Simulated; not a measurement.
Results of a calculation; reference values are marked as such.
Sb17+, configuration [Ar] 3d10 4s2 4p4. Code: a radial shooting solver on a logarithmic mesh with Libxc functionals. Model: Dirac Kohn-Sham, Wu-Cohen GGA, spin-unpolarised, spherical densities, point nucleus; open shells fill j = l - 1/2 first.

Unscreened Slater integrals over Kohn-Sham orbitals (cm^-1). Large and small components are both included. Empty in this configuration: 4d3/2.

integral,value
"F0(4p3/2,4p3/2)",262450
"F2(4p3/2,4p3/2)",138490
"F0(4p3/2,4p1/2)",265580
"G2(4p3/2,4p1/2)",139550
"F0(4p3/2,4s1/2)",268090
"G1(4p3/2,4s1/2)",182640
"F0(4p3/2,3d5/2)",334710
"F2(4p3/2,3d5/2)",90336
"G1(4p3/2,3d5/2)",29641
"G3(4p3/2,3d5/2)",29435
"F0(4p3/2,4d3/2)",257780
"F2(4p3/2,4d3/2)",133760
"G1(4p3/2,4d3/2)",168550
"G3(4p3/2,4d3/2)",107210
"F0(4p1/2,4p1/2)",268880
"F0(4p1/2,4s1/2)",271490
"G1(4p1/2,4s1/2)",185320
"F0(4p1/2,3d5/2)",341590
"G3(4p1/2,3d5/2)",30581
"F0(4p1/2,4d3/2)",260750
"G1(4p1/2,4d3/2)",171020
"F0(4s1/2,4s1/2)",274280
"F0(4s1/2,3d5/2)",345820
"G2(4s1/2,3d5/2)",31306
"F0(4s1/2,4d3/2)",263140
"G2(4s1/2,4d3/2)",132740
"F0(3d5/2,3d5/2)",659430
"F2(3d5/2,3d5/2)",331530
"F4(3d5/2,3d5/2)",212190
"F0(3d5/2,4d3/2)",328970
"F2(3d5/2,4d3/2)",88229
"G2(3d5/2,4d3/2)",35285
"G4(3d5/2,4d3/2)",27421
"F0(4d3/2,4d3/2)",253750
"F2(4d3/2,4d3/2)",130650

Run time: the run behind this needed 0.15 s on one thread (processor not recorded).
